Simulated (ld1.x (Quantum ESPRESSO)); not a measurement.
## Building the PAW potential for rubidium (Rb) (PBE, scalar-relativistic).

ld1.x (Quantum ESPRESSO) 7.5 was run on this input:

```
&input
   title='Rb', zed=37., rel=1, dft='PBE', iswitch=3,
   config='[Kr] 4d-2 5s1 5p0',
   nld=3, rlderiv=4.55, eminld=-3.0, emaxld=5.0, deld=0.02
 /
 &inputp
   pseudotype=3, lpaw=.true., tm=.true., lloc=-1, rcloc=3.50,
   nlcc=.false.,
   which_augfun='PSQ', rmatch_augfun_nc=.true.,
   file_pseudopw='Rb.UPF', file_wfcaegen='ae.wfc', file_wfcncgen='nc.wfc', file_beta='beta', file_chi='chi', file_wfcusgen='us.wfc'
 /
6
5S  1  0   1.00   0.00  3.30  4.20  0.0
5S  1  0   0.00   0.60  3.30  4.20  0.0
4P  2  1   6.00   0.00  3.50  3.75  0.0
5P  3  1   0.00   0.00  3.50  3.75  0.0
4D  3  2  -2.00   0.20  3.40  4.10  0.0
4D  3  2  -2.00   1.00  3.40  4.10  0.0
 &test
   configts(1)='4p6 5s1 5p0'
 /
```

Command:

```bash
ld1.x < Rb.in > Rb.out
```

Resulting log (shortened: banner, matrices, multipoles, cross overlaps and the repeated all-electron block are left out):

```
[... start of the log left out ...]
     Estimated PAW energy = -221.547693 Ryd

     ------------------- End of pseudopotential generation -------------------

     Computing logarithmic derivative in   4.57383

       Warning: n=1, l=0 expected 0 nodes, found 1
       Setting wfc to zero for this iteration
       (This warning will only be printed once per wavefunction)

       Zero norm: self consistency problem; state:  2 (l=  0, j=0.0)

       Warning: n=2, l=1 expected 0 nodes, found 1
       Setting wfc to zero for this iteration
       (This warning will only be printed once per wavefunction)

       Zero norm: self consistency problem; state:  1 (l=  1, j=0.0)
       Zero norm: self consistency problem; state:  2 (l=  0, j=0.0)
       Zero norm: self consistency problem; state:  2 (l=  0, j=0.0)
       Zero norm: self consistency problem; state:  1 (l=  1, j=0.0)
       Zero norm: self consistency problem; state:  2 (l=  0, j=0.0)
       Zero norm: self consistency problem; state:  1 (l=  1, j=0.0)
       Zero norm: self consistency problem; state:  2 (l=  0, j=0.0)
       Zero norm: self consistency problem; state:  1 (l=  1, j=0.0)
       Zero norm: self consistency problem; state:  2 (l=  0, j=0.0)
       Zero norm: self consistency problem; state:  1 (l=  1, j=0.0)
       Zero norm: self consistency problem; state:  2 (l=  0, j=0.0)

 %%%%%%%%%%%%%%%%%%%%%%%%%%%%%%%%%%%%%%%%%%%%%%%%%%%%%%%%%%%%%%%%%%%%%%%%%%%%%%
     Error in routine run_pseudo (1):
     Errors in PS-KS equation
 %%%%%%%%%%%%%%%%%%%%%%%%%%%%%%%%%%%%%%%%%%%%%%%%%%%%%%%%%%%%%%%%%%%%%%%%%%%%%%

     stopping ...
```

The run stopped because the pseudo-atom solver did not find the valence states with the expected number of nodes, which is the usual sign of a ghost state.

The run took about 0.49 s on one core of a shared server CPU.
